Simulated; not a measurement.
The numbers below are computed, except where a source is named.
Task: Species: Bk XLIX. Configuration: [Kr] 4d10 5s2 5p1 (not the ground configuration). Level of theory: scalar-relativistic Kohn-Sham, SCAN, spin-polarised, spherical densities, finite nucleus; open shells are filled with parallel spins first (spin-orbit coupling, left out, can overturn this in heavy ions); meta-GGA in the generalised Kohn-Sham scheme; Fermi nuclear charge, rms radius 5.82 fm (estimated from 0.836 A^(1/3) + 0.57 fm) (a radial shooting solver on a logarithmic mesh with Libxc functionals). Some entries of the table are withheld. Estimate them.

| orbital | occ. | eigenvalue (eV) | <r> (bohr) | r(max) (bohr) |
|---|---|---|---|---|
| 1s up | 1 | -134498.5 | 0.01260 | 0.007358 |
| 1s down | 1 | -134497.9 | 0.01260 | 0.007358 |
| 2s up | 1 | -27585.02 | 0.05283 | 0.04441 |
| 2s down | 1 | -27584.61 | 0.05283 | 0.04441 |
| 2p up | 3 | -22899.45 | 0.05000 | 0.03857 |
| 2p down | 3 | -22898.87 | 0.05000 | 0.03857 |
| 3s up | 1 | -8797.218 | 0.1356 | 0.1258 |
| 3s down | 1 | -8796.851 | 0.1356 | 0.1258 |
| 3p up | 3 | -7500.696 | 0.1406 | 0.1297 |
| 3p down | 3 | -7500.235 | 0.1406 | 0.1297 |
| 3d up | 5 | -6477.657 | 0.1282 | 0.1065 |
| 3d down | 5 | -6477.076 | 0.1282 | 0.1065 |
| 4s up | 1 | -3780.229 | 0.2782 | (1) |
| 4s down | 1 | -3779.526 | 0.2783 | (2) |
| 4p up | 3 | -3320.615 | 0.2957 | 0.2887 |
| 4p down | 3 | -3319.936 | 0.2956 | 0.2888 |
| 4d up | 5 | (3) | 0.2966 | 0.2858 |
| 4d down | 5 | (4) | 0.2965 | 0.2858 |
| 5s up | 1 | -2045.867 | 0.4932 | 0.5007 |
| 5s down | 1 | -2040.121 | 0.4928 | 0.5005 |
| 5p up | 1 | (5) | 0.5246 | 0.5356 |

Result: 
(1) 4s up r(max) (bohr): 0.2715
(2) 4s down r(max) (bohr): 0.2715
(3) 4d up eigenvalue (eV): -2915.440
(4) 4d down eigenvalue (eV): -2914.375
(5) 5p up eigenvalue (eV): -1850.542

The run behind this took 0.32 s (wall time) on one thread (processor not recorded).
